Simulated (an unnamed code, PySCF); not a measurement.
C₂H₁₀O₂Si₂, SMILES CO[Si@@](C)(O)[SiH3].

Geometry optimised at TPSSh-D3(BJ)/def2-SVP. The structure was generated by enumeration; whether it is a known compound was not checked. Other conformers were not sampled.

Vertical ionisation energy (IE) and electron affinity (EA) in eV. Rows of orbital energies are one-electron estimates. Where ΔSCF, EOM or ADC give a negative EA the extra electron is unbound and the value depends on the basis.

| level | IE | EA |
|---|---|---|
| −ε(HOMO), −ε(LUMO), PBE0/def2-TZVP (PySCF) | 7.42 | -0.27 |
| −ε(HOMO), −ε(LUMO), PBE/def2-TZVP (PySCF) | 6.13 | 0.61 |
| ΔSCF, CAM-B3LYP/def2-SVPD (unnamed code), final states of multiplicity 2 and 2 | 9.47 | -1.38 |
| ΔSCF, PBE/def2-SVPD (unnamed code), final states of multiplicity 2 and 2 | ___ | ___ |

Task: Some entries are withheld; supply them. (An estimate is asked for; the answer gives what the named calculation found.)

Result: 
- ΔSCF, PBE/def2-SVPD (unnamed code), final states of multiplicity 2 and 2, IE: 8.85
- ΔSCF, PBE/def2-SVPD (unnamed code), final states of multiplicity 2 and 2, EA: -1.03

Task: What vertical singlet–triplet gap does ΔSCF give with CAM-B3LYP/def2-SVPD (unnamed code) and with PBE/def2-SVPD (unnamed code)? (The exact figures need the calculation; the answer reports its results.)

Result: 6.13 and 5.36 eV (triplet above singlet where positive).
